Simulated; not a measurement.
Sr VII, configuration [Ar] 3d9 4s2 4p3 (not the ground configuration).

Method: scalar-relativistic Kohn-Sham, r2SCAN, spin-polarised, spherical densities, finite nucleus; open shells are filled with parallel spins first (spin-orbit coupling, left out, can overturn this in heavy ions); meta-GGA in the generalised Kohn-Sham scheme; Fermi nuclear charge, rms radius 4.224 fm; computed with a radial shooting solver on a logarithmic mesh with Libxc functionals.

Energy parts (eV):
total: -86132.594
kinetic: 88346.448
electron-nucleus: -204217.028
Hartree: 32510.533
exchange-correlation: -2772.548

Orbitals (lengths in bohr, moments of r in powers of bohr):
| orbital | occ. | eigenvalue (eV) | <r^2> | <r> | <1/r> |
|---|---|---|---|---|---|
| 1s up | 1 | -16086.62 | 0.002068 | 0.03917 | 38.99 |
| 1s down | 1 | -16085.90 | 0.002068 | 0.03917 | 38.99 |
| 2s up | 1 | -2285.444 | 0.03501 | 0.1723 | 8.720 |
| 2s down | 1 | -2283.459 | 0.03497 | 0.1722 | 8.724 |
| 2p up | 3 | -2040.979 | 0.02765 | 0.1504 | 8.498 |
| 2p down | 3 | -2039.085 | 0.02762 | 0.1503 | 8.500 |
| 3s up | 1 | -444.9278 | 0.2704 | 0.4856 | 2.962 |
| 3s down | 1 | -442.0189 | 0.2709 | 0.4863 | 2.954 |
| 3p up | 3 | -364.9679 | 0.2802 | 0.4904 | 2.807 |
| 3p down | 3 | -361.8526 | 0.2806 | 0.4910 | 2.800 |
| 3d up | 5 | -234.1119 | 0.2816 | 0.4827 | 2.566 |
| 3d down | 4 | -230.5771 | 0.2812 | 0.4828 | 2.564 |
| 4s up | 1 | -124.6178 | 1.671 | 1.220 | 1.108 |
| 4s down | 1 | -117.9485 | 1.684 | 1.224 | 1.107 |
| 4p up | 3 | -102.3071 | 1.954 | 1.316 | 1.014 |
| 4p down | 0 | -95.7544 | 1.974 | 1.322 | 1.011 |

The highest occupied level is 4p up at -102.31 eV. The spin density at the nucleus is -0.489 e/bohr^3 (1s -1.585, 2s -2.369, 3s 3.796, 4s -0.331).

The calculation behind this took 0.13 s on one thread (processor not recorded).
